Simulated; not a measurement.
U, 92 electrons, occupied as [Rn] 5f3 6d1 7s2 (the NIST ground configuration).

Calculated with a radial shooting solver on a logarithmic mesh with Libxc functionals: scalar-relativistic Kohn-Sham, TASK exchange with Perdew-Wang LDA correlation, spin-polarised, spherical densities, finite nucleus; open shells are filled with parallel spins first (spin-orbit coupling, left out, can overturn this in heavy ions); meta-GGA in the generalised Kohn-Sham scheme; Fermi nuclear charge, rms radius 5.8571 fm.

Energy parts (hartree):
part                       energy
total                 -27962.3993
kinetic                32839.4466
electron-nucleus      -70745.3810
Hartree                10411.9662
exchange-correlation    -468.4311

Orbitals (lengths in bohr, moments of r in powers of bohr; r(90%) holds 90 % of the orbital's charge):
1s up: occ. 1; eigenvalue (hartree) -4265.276; r(90%) 0.0253; <r> 0.01366
1s down: occ. 1; eigenvalue (hartree) -4265.276; r(90%) 0.0253; <r> 0.01366
2s up: occ. 1; eigenvalue (hartree) -799.2473; r(90%) 0.0896; <r> 0.05735
2s down: occ. 1; eigenvalue (hartree) -799.2467; r(90%) 0.0896; <r> 0.05735
2p up: occ. 3; eigenvalue (hartree) -664.5009; r(90%) 0.0874; <r> 0.05342
2p down: occ. 3; eigenvalue (hartree) -664.5004; r(90%) 0.0874; <r> 0.05342
3s up: occ. 1; eigenvalue (hartree) -202.4581; r(90%) 0.217; <r> 0.1480
3s down: occ. 1; eigenvalue (hartree) -202.4441; r(90%) 0.217; <r> 0.1480
3p up: occ. 3; eigenvalue (hartree) -164.9425; r(90%) 0.228; <r> 0.1522
3p down: occ. 3; eigenvalue (hartree) -164.9278; r(90%) 0.228; <r> 0.1522
3d up: occ. 5; eigenvalue (hartree) -132.1712; r(90%) 0.214; <r> 0.1384
3d down: occ. 5; eigenvalue (hartree) -132.1594; r(90%) 0.214; <r> 0.1384
4s up: occ. 1; eigenvalue (hartree) -51.94328; r(90%) 0.459; <r> 0.3206
4s down: occ. 1; eigenvalue (hartree) -51.93436; r(90%) 0.459; <r> 0.3206
4p up: occ. 3; eigenvalue (hartree) -39.63136; r(90%) 0.498; <r> 0.3451
4p down: occ. 3; eigenvalue (hartree) -39.62418; r(90%) 0.498; <r> 0.3451
4d up: occ. 5; eigenvalue (hartree) -27.15236; r(90%) 0.530; <r> 0.3582
4d down: occ. 5; eigenvalue (hartree) -27.14412; r(90%) 0.530; <r> 0.3582
4f up: occ. 7; eigenvalue (hartree) -13.90265; r(90%) 0.550; <r> 0.3547
4f down: occ. 7; eigenvalue (hartree) -13.88824; r(90%) 0.550; <r> 0.3547
5s up: occ. 1; eigenvalue (hartree) -11.68606; r(90%) 0.946; <r> 0.6698
5s down: occ. 1; eigenvalue (hartree) -11.64390; r(90%) 0.945; <r> 0.6686
5p up: occ. 3; eigenvalue (hartree) -7.85994; r(90%) 1.07; <r> 0.7541
5p down: occ. 3; eigenvalue (hartree) -7.79939; r(90%) 1.07; <r> 0.7522
5d up: occ. 5; eigenvalue (hartree) -3.78723; r(90%) 1.29; <r> 0.8866
5d down: occ. 5; eigenvalue (hartree) -3.70273; r(90%) 1.29; <r> 0.8835
5f up: occ. 3; eigenvalue (hartree) -0.14410; r(90%) 2.38; <r> 1.463
6s up: occ. 1; eigenvalue (hartree) -1.90031; r(90%) 2.11; <r> 1.481
6s down: occ. 1; eigenvalue (hartree) -1.80378; r(90%) 2.12; <r> 1.487
6p up: occ. 3; eigenvalue (hartree) -0.95216; r(90%) 2.64; <r> 1.822
6p down: occ. 3; eigenvalue (hartree) -0.85956; r(90%) 2.65; <r> 1.828
6d up: occ. 1; eigenvalue (hartree) -0.09725; r(90%) 4.82; <r> 3.073
7s up: occ. 1; eigenvalue (hartree) -0.18494; r(90%) 5.70; <r> 3.935
7s down: occ. 1; eigenvalue (hartree) -0.13708; r(90%) 6.57; <r> 4.471

The highest occupied level is 6d up at -2.646 eV. Spin moment in Bohr magnetons: 4.

Empty levels of this run are not shown, since the potential may be unsettled where no density lies.

The calculation behind this needed 0.4 s on one thread (processor not recorded).
